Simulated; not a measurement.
Relaxation of a periodic cell of 40 atoms, H$_{18}$C$_{9}$O$_{13}$ (contents 4 HCOOH + 5 H2CO, density as packed 1.00 g/cm³ with natural masses), to a largest force component of 0.3 eV/Å in at most 15 steps.

The calculation used DFT PBE, scalar-relativistic, plane waves, PAW. Settings: accuracy low, cutoff 420 eV, k mesh 1x1x1, fermi-dirac smearing 0.02 eV, no spin polarisation.

```xyz
40
Lattice="8.2278 0.0000 0.0000 0.0000 8.2278 0.0000 0.0000 0.0000 8.2278" Properties=species:S:1:pos:R:3
O 0.628 2.139 0.198
C 0.323 0.851 0.465
O -0.743 0.323 0.230
H -0.173 2.528 -0.210
H 1.187 0.359 0.927
O 2.428 -0.510 6.813
C 3.035 0.691 6.700
O 4.233 0.863 6.627
H 3.146 -1.177 6.823
H 2.276 1.482 6.684
O 3.928 6.649 3.784
C 4.969 7.509 3.793
O 6.138 7.189 3.797
H 4.319 5.750 3.783
H 4.591 8.538 3.795
O 4.416 3.791 1.526
C 4.531 3.952 0.190
O 3.637 4.303 -0.550
H 3.488 4.014 1.747
H 5.556 3.715 -0.119
O 1.340 4.741 7.917
C 1.145 4.263 6.812
H 0.737 4.859 5.978
H 1.364 3.206 6.582
O 7.420 4.770 3.770
C 7.943 5.081 2.712
H 8.334 6.097 2.527
H 8.056 4.366 1.880
O 5.547 3.235 5.802
C 6.443 2.416 5.686
H 6.279 1.426 5.226
H 7.471 2.616 6.034
O 0.940 2.901 4.414
C 1.931 2.533 3.804
H 2.666 3.246 3.393
H 2.150 1.466 3.628
O 5.395 5.990 6.705
C 5.912 6.982 7.193
H 5.444 7.541 8.022
H 6.878 7.378 6.835
```

Q: Where does it end, and by what steps?

A: The run ended unconverged. Limits of this set-up: coarse k mesh, low accuracy level. After 14 steps the energy has fallen by 2.883 eV; O29 moved furthest, 1.71 Å.

```csv
step,energy less start (eV),largest force component (eV/Å),accepted
0,0.0000,1.239,yes
1,-0.4974,0.946,yes
2,-0.7409,1.622,yes
3,-1.1706,1.426,yes
4,-1.3968,1.519,yes
5,-1.6039,1.177,yes
6,-1.7878,1.151,yes
7,-1.9294,1.391,yes
8,-2.1499,1.060,yes
9,-2.3006,1.236,yes
10,-2.5088,1.264,yes
11,-2.6090,1.287,yes
12,-2.7336,0.805,yes
13,-2.8303,0.407,yes
14,-2.8827,0.544,yes
```

```xyz
40
Lattice="8.2278 0.0000 0.0000 0.0000 8.2278 0.0000 0.0000 0.0000 8.2278" Properties=species:S:1:pos:R:3
O 0.758 2.242 1.154
C -0.021 1.155 1.170
O -1.069 1.029 0.566
H 0.347 2.946 0.553
H 0.428 0.369 1.823
O 2.861 -0.902 7.174
C 3.082 0.374 6.821
O 4.123 0.812 6.361
H 3.698 -1.434 6.983
H 2.184 0.991 7.004
O 4.141 6.098 3.608
C 4.912 7.177 3.420
O 6.094 7.274 3.669
H 4.667 5.348 4.012
H 4.307 8.002 2.992
O 4.772 3.900 1.242
C 4.406 3.659 -0.042
O 3.308 3.896 -0.504
H 3.998 4.303 1.708
H 5.262 3.204 -0.603
O 0.054 4.373 7.902
C 0.773 4.498 6.922
H 1.015 5.520 6.516
H 1.195 3.632 6.382
O 8.372 4.809 4.047
C 8.408 5.512 3.057
H 8.603 6.609 3.125
H 8.213 5.100 2.032
O 4.980 3.596 4.231
C 5.882 2.956 4.742
H 5.886 1.835 4.695
H 6.728 3.465 5.287
O 1.250 1.793 4.724
C 2.101 2.135 3.928
H 2.388 3.209 3.779
H 2.613 1.394 3.263
O 5.241 6.107 6.640
C 6.149 6.824 7.038
H 5.995 7.637 7.783
H 7.201 6.627 6.721
```

The run took 55 s on 1 thread of Intel(R) Xeon(R) Platinum 8488C (Sapphire Rapids), on a shared host, peak memory 0.55 GiB.
